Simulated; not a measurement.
Program: an electronic-structure code.

The input (input.yaml):

```yaml
crystal:
  periodic: [false, false, false]
  atoms:
    - { symbol: B, position_ang: [-0.589594, 0.401452, 0.775337] }
    - { symbol: F, position_ang: [-0.376066, 1.52176, 0.101739] }
    - { symbol: O, position_ang: [-1.796432, -0.192211, 0.732166] }
    - { symbol: O, position_ang: [0.417639, -0.096941, 1.50769] }
    - { symbol: H, position_ang: [1.268909, 0.587972, -2.130067] }
    - { symbol: S, position_ang: [1.324744, -0.74471, -2.139676] }
    - { symbol: H, position_ang: [-2.425384, 0.232445, 0.169754] }
    - { symbol: H, position_ang: [0.192506, -0.891948, 1.965427] }
    - { symbol: H, position_ang: [1.983677, -0.817819, -0.982268] }
magnetization:
  spin_polarized: true
basis:
  gaussian: { orbitals: def2-SVP }
hamiltonian:
  xc: hf
neb:
  order_check: false
  images: 5
  f_tol: 0.05
  max_iterations: 8
  final_atoms:
    - { symbol: B, position: [0.00699497, -0.5022852, 0.5686773] }
    - { symbol: F, position: [-0.90812119, 1.88742364, -1.69916234] }
    - { symbol: O, position: [-1.15601843, 0.16366713, 0.64551126] }
    - { symbol: O, position: [0.52143162, -1.12371059, 1.6446285] }
    - { symbol: H, position: [-0.06765832, 1.60382911, -1.89041443] }
    - { symbol: S, position: [0.94010294, -0.59497571, -1.03170159] }
    - { symbol: H, position: [-1.4058155, 0.68332187, -0.10656806] }
    - { symbol: H, position: [-0.00732474, -1.01699608, 2.4223841] }
    - { symbol: H, position: [2.07640765, -1.10027417, -0.55325275] }
  initial_path: idpp
```

Launched with:

```bash
$ dft run input.yaml --threads 2 --pin off --max-ram 3072MiB --backend cpu --events-out ev --progress --plain --runs-dir out
```

Problem. What happens when this is run?

Solution. The program refused the input.

```
Error: 9 input errors — fix all and re-run
  1. invalid value for `neb.final_atoms`: atom 0 takes position alone, and under basis.gaussian position_ang alone
  2. invalid value for `neb.final_atoms`: atom 1 takes position alone, and under basis.gaussian position_ang alone
  3. invalid value for `neb.final_atoms`: atom 2 takes position alone, and under basis.gaussian position_ang alone
  4. invalid value for `neb.final_atoms`: atom 3 takes position alone, and under basis.gaussian position_ang alone
  5. invalid value for `neb.final_atoms`: atom 4 takes position alone, and under basis.gaussian position_ang alone
  6. invalid value for `neb.final_atoms`: atom 5 takes position alone, and under basis.gaussian position_ang alone
  7. invalid value for `neb.final_atoms`: atom 6 takes position alone, and under basis.gaussian position_ang alone
  8. invalid value for `neb.final_atoms`: atom 7 takes position alone, and under basis.gaussian position_ang alone
  9. invalid value for `neb.final_atoms`: atom 8 takes position alone, and under basis.gaussian position_ang alone
```

Cost: the run behind this (9 atoms in its input) lasted 0.03 s of wall time on 2 threads of Arm Neoverse V1. The host was shared with other jobs. The program was a development build.
